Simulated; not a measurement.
Reaction (ligand exchange at a Ga–C bond): `Cl[CH2][GaH][SeH]` + NH₃ → `[NH2][GaH][SeH]` + `CCl`

Computed with an electronic-structure code on PBE0-D4/def2-TZVP structures; ΔE is electronic, products minus reactants. CCSD(T)/CBS adds triple-zeta CCSD(T) − MP2 to the extrapolated MP2 energy (def2 sets, frozen cores). This one scheme is used for every species. DFT in def2-TZVPP. B3LYP here is the variant with VWN-RPA as its local correlation; programs differ in this. For Ga, Se outer-core shells are correlated without core-valence functions, which leaves a few kJ/mol of doubt a bond. Scalar relativity is left out up to krypton. One conformer a species, not always the lowest.

```tsv
level	ΔE (kcal/mol)	difference from CCSD(T)/CBS
PBE-D4	-12.2	1.3
PBE0-D4	-13.0	0.5
ωB97X-V	-14.4	-0.9
ωB97M-V	-13.6	-0.1
r2SCAN	-13.9	-0.4
PBE0	-13.7	-0.2
B3LYP	-14.8	-1.3
HF/def2-TZVPP	-17.1	-3.6
MP2/def2-TZVPP	-13.9	-0.4
SCS-MP2/def2-TZVPP	-14.5	-1.0
CCSD/def2-TZVPP	-14.2	-0.7
CCSD(T)/def2-TZVPP	-13.7	-0.2
MP2/def2-QZVPP	-13.9	-0.4
SCS-MP2/def2-QZVPP	-14.6	-1.1
MP2/CBS(def2)	-13.7	-0.2
CCSD/CBS(def2)	-14.1	-0.6
CCSD(T)/CBS	-13.5	0
```

Largest T1 diagnostic among the species: 0.012.

From PBE to PBE0 (25 % exact exchange), in def2-TZVPP and without D4, ΔE moves by −0.7 kcal/mol. The D4 term adds +1.2 kcal/mol with B3LYP and +0.7 kcal/mol with PBE0; it sums over pairs of atoms, weighted by their polarisabilities, and B3LYP, whose exchange is more repulsive, gets the larger term.

CCSD(T)/CBS has its own doubt, a few kJ/mol and more with outer-core shells, so smaller differences from it don't rank the levels.

Wall-clock times of runs on species here (4 to 8 atoms): PBE-D4/def2-TZVPP single point (4 runs), 1.1 to 2.7 s each; CCSD(T)/def2-TZVPP single point (4 runs), 1.6 to 93 s each. They ran on 2 to 4 threads of various AMD EPYC, Arm Neoverse and Intel Xeon processors (where recorded). Some hosts were shared, so the times are rough. The program was a development build.
